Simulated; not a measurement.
Results of a calculation; reference values are marked as such.
Species: Fm XXI. Configuration: [Hg]. Code: a radial shooting solver on a logarithmic mesh with Libxc functionals. Model: Dirac Kohn-Sham, exchange-only PBE, spin-unpolarised, spherical densities, finite nucleus; Fermi nuclear charge, rms radius 5.89 fm (estimated from 0.836 A^(1/3) + 0.57 fm).

Unscreened Slater integrals over Kohn-Sham orbitals (hartree). Large and small components are both included.

integral           value
F0(6s1/2,6s1/2)  0.87590
F0(6s1/2,5d5/2)   1.0006
G2(6s1/2,5d5/2)  0.18128
F0(6s1/2,5d3/2)   1.0077
G2(6s1/2,5d3/2)  0.16423
F0(6s1/2,5p3/2)   1.0213
G1(6s1/2,5p3/2)  0.12143
F0(5d5/2,5d5/2)   1.2832
F2(5d5/2,5d5/2)  0.68211
F4(5d5/2,5d5/2)  0.47032
F0(5d5/2,5d3/2)   1.3014
F2(5d5/2,5d3/2)  0.69035
G2(5d5/2,5d3/2)  0.68726
G4(5d5/2,5d3/2)  0.47400
F0(5d5/2,5p3/2)   1.3364
F2(5d5/2,5p3/2)  0.70853
G1(5d5/2,5p3/2)  0.89589
G3(5d5/2,5p3/2)  0.57041
F0(5d3/2,5d3/2)   1.3207
F2(5d3/2,5d3/2)  0.70089
F0(5d3/2,5p3/2)   1.3578
F2(5d3/2,5p3/2)  0.72279
G1(5d3/2,5p3/2)  0.91798
G3(5d3/2,5p3/2)  0.58549
F0(5p3/2,5p3/2)   1.3995
F2(5p3/2,5p3/2)  0.75366

The calculation behind this took 0.17 s of wall time on one thread (processor not recorded).
